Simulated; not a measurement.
Results of a calculation; reference values are marked as such.
Pa7+, configuration [Hg] 6p4 (the NIST ground configuration).

Level of theory: Dirac Kohn-Sham, PBE, spin-unpolarised, spherical densities, point nucleus; open shells are shared between the two j in proportion to 2j + 1 (a radial shooting solver on a logarithmic mesh with Libxc functionals).

Energy parts (hartree):
total: -27291.7445
kinetic: 33300.2125
electron-nucleus: -70054.6602
Hartree: 9928.7699
exchange-correlation: -466.0666

Orbitals (lengths in bohr, moments of r in powers of bohr; <r^-3> diverges for s and p1/2; r(max) is where P^2 peaks; r(90%) holds 90 % of the orbital's charge):
orbital     occ.  eigenvalue (hartree)  <r^-3>  r(90%)    r(max)      <r>
1s1/2          2             -4148.318       -  0.0256  0.008271  0.01386
2s1/2          2             -774.0993       -  0.0908   0.04933  0.05744
2p1/2          2             -746.0847       -  0.0788   0.03532  0.04660
2p3/2          4             -612.7752   33950  0.0922   0.04413  0.05670
3s1/2          2             -197.0604       -   0.221    0.1392   0.1495
3p1/2          2             -184.3773       -   0.213    0.1290   0.1406
3p3/2          4             -153.7495    8381   0.238    0.1465   0.1588
3d3/2          4             -133.6696    1489   0.213    0.1128   0.1370
3d5/2          6             -127.4240    1153   0.220    0.1174   0.1424
4s1/2          2             -52.22688       -   0.466    0.3100   0.3255
4p1/2          2             -46.54069       -   0.470    0.3062   0.3242
4p3/2          4             -38.59774    2197   0.521    0.3403   0.3604
4d3/2          4             -29.54246   365.1   0.530    0.3283   0.3578
4d5/2          6             -28.07783   275.3   0.546    0.3382   0.3687
4f5/2          6             -16.19278   67.34   0.558    0.2886   0.3594
4f7/2          8             -15.81491   63.11   0.566    0.2929   0.3648
5s1/2          2             -13.95683       -   0.961    0.6466   0.6809
5p1/2          2             -11.76841       -    1.01    0.6664   0.7092
5p3/2          4              -9.90328   515.2    1.12    0.7374   0.7862
5d3/2          4              -6.68919   71.20    1.27    0.7985   0.8782
5d5/2          6              -6.40789   53.20    1.31    0.8216   0.9043
6s1/2          2              -4.52907       -    1.99     1.344    1.420
6p1/2    1.33333              -3.82467       -    2.16     1.445    1.537
6p3/2    2.66667              -3.41829   113.5    2.37     1.593    1.688

The highest occupied level is 6p3/2 at -93.016 eV. The density falls to 0.001 e/bohr^3 at r = 3.10 bohr. For comparison, the ionisation energy in NIST's Atomic Spectra Database is 99 eV (theoretical). In exact Kohn-Sham theory the highest level is minus the ionisation energy, but local and semilocal functionals leave it too shallow, through self-interaction and a potential that decays too fast; potentials with the right tail come closer. Summed over all electrons, <r^2> = 35.62 bohr^2, which gives a Langevin (diamagnetic) susceptibility term of -28.2 x 10^-6 cm^3/mol.

Beside tabulated values, note that spin-unpolarised runs miss the spin-polarisation part of the exchange energy of open shells.

The calculation behind this needed 0.2 s of wall time on one thread (processor not recorded).
